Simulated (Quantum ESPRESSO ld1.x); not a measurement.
All-electron atom: Rn3+ in [Hg] 6p3.

All-electron calculation, Dirac Kohn-Sham, revPBE, spin-unpolarised, spherical densities, point nucleus; open shells fill j = l - 1/2 first. Program: ld1.x of Quantum ESPRESSO 7.5.

Energy parts (hartree):
| part | energy |
|---|---|
| total | -23619.68 |
| kinetic | 28040.82 |
| electron-nucleus | -60137.48 |
| Hartree | 8900.88 |
| exchange-correlation | -423.90 |

Orbitals (lengths in bohr, moments of r in powers of bohr; <r^-3> diverges for s and p1/2):
| orbital | occ. | eigenvalue (hartree) | <r^-3> |
|---|---|---|---|
| 1s1/2 | 2 | -3619.39 | - |
| 2s1/2 | 2 | -659.328 | - |
| 2p1/2 | 2 | -634.189 | - |
| 2p3/2 | 4 | -533.069 | 27700 |
| 3s1/2 | 2 | -162.517 | - |
| 3p1/2 | 2 | -151.160 | - |
| 3p3/2 | 4 | -128.287 | 6674 |
| 3d3/2 | 4 | -109.945 | 1178 |
| 3d5/2 | 6 | -105.159 | 940.4 |
| 4s1/2 | 2 | -39.5954 | - |
| 4p1/2 | 2 | -34.5975 | - |
| 4p3/2 | 4 | -28.8487 | 1689 |
| 4d3/2 | 4 | -20.7877 | 274.6 |
| 4d5/2 | 6 | -19.7171 | 213.7 |
| 4f5/2 | 6 | -9.19618 | 49.66 |
| 4f7/2 | 8 | -8.93740 | 46.84 |
| 5s1/2 | 2 | -8.49796 | - |
| 5p1/2 | 2 | -6.68991 | - |
| 5p3/2 | 4 | -5.48842 | 349.8 |
| 5d3/2 | 4 | -2.90020 | 42.84 |
| 5d5/2 | 6 | -2.73657 | 32.77 |
| 6s1/2 | 2 | -1.84363 | - |
| 6p1/2 | 2 | -1.37928 | - |
| 6p3/2 | 1 | -1.20353 | 50.82 |

The highest occupied level is 6p3/2 at -32.750 eV. For comparison, the ionisation energy in NIST's Atomic Spectra Database is 37 eV (theoretical). In exact Kohn-Sham theory the highest level is minus the ionisation energy, but local and semilocal functionals leave it too shallow, through self-interaction and a potential that decays too fast; potentials with the right tail come closer.

Beside tabulated values, note that spin-unpolarised runs miss the spin-polarisation part of the exchange energy of open shells.

Timing: the run behind this took 1.1 s of wall time on one thread (processor not recorded).
